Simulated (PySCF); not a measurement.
Identify the unknown among the candidates.

- Valence photoelectron: vertical ionisation energy: 9.50 eV [ΔSCF CAM-B3LYP/def2-SVPD]
- Rotational structure: rotational constants A, B, C: 1.747, 0.667, 0.562 GHz [PBE0-D3(BJ)/def2-SVP]
- Triplet: lowest triplet excitation (Tamm–Dancoff): 5.94 eV [TDA CAM-B3LYP/def2-SVPD]
- 13C NMR: chemical shifts (computed TMS as zero) by class: 4.4 (2 C), -7.8 (1 C) ppm [GIAO B3LYP/pcSseg-1]
- UV, first state: lowest singlet excitation: 6.80 eV (182 nm, f = 0.168) [TDDFT CAM-B3LYP/def2-SVPD]
- UV, strongest line: among the 10 lowest singlet transitions: S2 at 6.92 eV (179 nm, f = 0.189) [TDDFT CAM-B3LYP/def2-SVPD]

Electronic properties: PySCF, gas phase, density fitting. Levels stand in brackets. Geometry: PBE0-D3(BJ)/def2-SVP, one conformer, isolated molecule. The calculation is non-relativistic and has no spin–orbit coupling, an omission that weighs most on germanium. NMR values are class means; diastereotopic atoms form classes of their own.

**Question.** Which candidate is it?
A. `[GeH3][GeH2][SiH2]C1CC1`
B. `C=CC[SiH2][GeH2][GeH3]`
C. `C#C[SiH2]C(C)(C)C`

**Answer.** A. It is `[GeH3][GeH2][SiH2]C1CC1`. Numbering: `[GeH3:1][GeH2:2][SiH2:3][CH:4]1[CH2:5][CH2:6]1`. 3 carbons fall into 2 classes; from least to most shielded: three-membered-ring carbon [C5/C6] (4.4 ppm, 2 C), ring sp3 carbon bound to silicon [C4] (-7.8 ppm). The first electron is taken from the HOMO, whose largest Löwdin shares are 0.32 on the germanium bonded to Ge, Si and 2 H, 0.22 on the germanium bonded to Ge and 3 H, 0.20 on the SiH2 silicon and 0.06 on a Ge–H hydrogen. The optimised geometry has point group C1 and is an asymmetric top.

The others, at the same levels:
- `C=CC[SiH2][GeH2][GeH3]` fails: it has 3 carbon classes against 2; its computed 13C shifts are 144.4 (1 C), 121.7 (1 C), 20.5 (1 C) ppm, lowest singlet excitation is 6.45 eV (192 nm, f = 0.032) (against 6.80 eV) and vertical ionisation energy is 9.21 eV (against 9.50 eV).
- `C#C[SiH2]C(C)(C)C` fails: it has 6 carbons where the 13C data count 3; its computed 13C shifts are 102.2 (1 C), 84.8 (1 C), 28.3 (3 C), 19.7 (1 C) ppm, lowest singlet excitation is 5.98 eV (207 nm, f = 0.000) (against 6.80 eV) and vertical ionisation energy is 9.68 eV (against 9.50 eV).

Each candidate is one conformer, not necessarily the lowest. The conformers computed, where there is a choice (atom-mapped SMILES and torsion angles):
- `[GeH3:1][GeH2:2][SiH2:3][CH:4]1[CH2:5][CH2:6]1`: Ge1–Ge2–Si3–C4 76°, Ge2–Si3–C4–C5 39°
- `[CH2:1]=[CH:2][CH2:3][SiH2:4][GeH2:5][GeH3:6]`: C1–C2–C3–Si4 -102°, C2–C3–Si4–Ge5 -63°, C3–Si4–Ge5–Ge6 4°
- `[CH:1]#[C:2][SiH2:3][C:4]([CH3:5])([CH3:6])[CH3:7]`: C2–Si3–C4–C5 180°

Wall times: B3LYP/pcSseg-1 NMR shielding (3 runs, 18 to 19 atoms), 24 to 68 s each; PBE0-D3(BJ)/def2-SVP geometry optimisation (18 atoms), 7.9 min; TDDFT CAM-B3LYP/def2-SVPD (3 runs, 18 to 19 atoms), 4.8 to 12 min each. They ran on one thread of Arm Neoverse N1 or Arm Neoverse V1. This isn't a like-for-like benchmark. The hosts were shared with other jobs, which can slow a run.
